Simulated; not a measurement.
Reactions of CH₂FNSi, SMILES `F[SiH]1C=N1`.

Program: an electronic-structure code. Geometries: PBE0-D4/def2-TZVP. ΔE: electronic, gas phase. CBS: MP2 limit from def2 TZ/QZ plus the TZ coupled-cluster correction, frozen cores. This one scheme is used for every species. DFT in def2-TZVPP. def2 core potentials past Kr. For Br, In, Ti, Y outer-core shells are correlated without core-valence functions, which leaves a few kJ/mol of doubt a bond. Scalar relativity is left out up to krypton. One conformer a species, not always the lowest.

```
                                                                           reaction  CCSD(T)/CBS(def2) (eV)
                  `F[SiH]1C=N1` + `[OH][InH][Br]` → `Br[SiH]1C=N1` + `[OH][InH][F]`                    1.17
                        `F[SiH]1C=N1` + `C[SiH2]CBr` → `BrC[SiH]1C=N1` + `C[SiH2]F`                   -0.05
                                      `F[SiH]1C=N1` + `CBr` → `BrC[SiH]1C=N1` + H–F                       ?
`F[SiH]1C=N1` + `C=[CH][Al]([F])[SiH3]` → `[SiH3][SiH]1C=N1` + `C=[CH][Al]([F])[F]`                   -0.60
                        `F[SiH]1C=N1` + `C=C=C(C)Cl` → `C[SiH]1C=N1` + `C=C=C(F)Cl`                    2.10
        `F[SiH]1C=N1` + `C[O][Y]([CH3])[O]C` → `CO[SiH]1C=N1` + `C[O][Y]([CH3])[F]`                   -0.16
 `F[SiH]1C=N1` + `[OH][Ti]([OH])([F])[F]` → `O[SiH]1C=N1` + `[OH][Ti]([F])([F])[F]`                       ?
```

Question: Fill in the missing values. (An estimate is asked.)

Answer: The calculation gave: `F[SiH]1C=N1` + `CBr` → `BrC[SiH]1C=N1` + H–F: +1.36 eV; `F[SiH]1C=N1` + `[OH][Ti]([OH])([F])[F]` → `O[SiH]1C=N1` + `[OH][Ti]([F])([F])[F]`: -0.08 eV.

Largest T1 diagnostic: 0.023, for `[OH][Ti]([F])([F])[F]`.

Wall-clock times of runs on species here (2 to 15 atoms): PBE0-D4/def2-TZVPP single point (21 runs), 0.15 to 3.8 s each on 2 to 4 threads, plus one NVIDIA H100 GPU for one of the runs; PBE0-D4/def2-TZVP vibrational analysis (16 runs), 1.2 s to 3.1 min each on 2 to 4 threads, plus one NVIDIA H100 GPU for one of the runs. They ran on various AMD EPYC, Arm Neoverse and Intel Xeon processors (where recorded). Some hosts and some GPUs were shared, and the program was a development build.
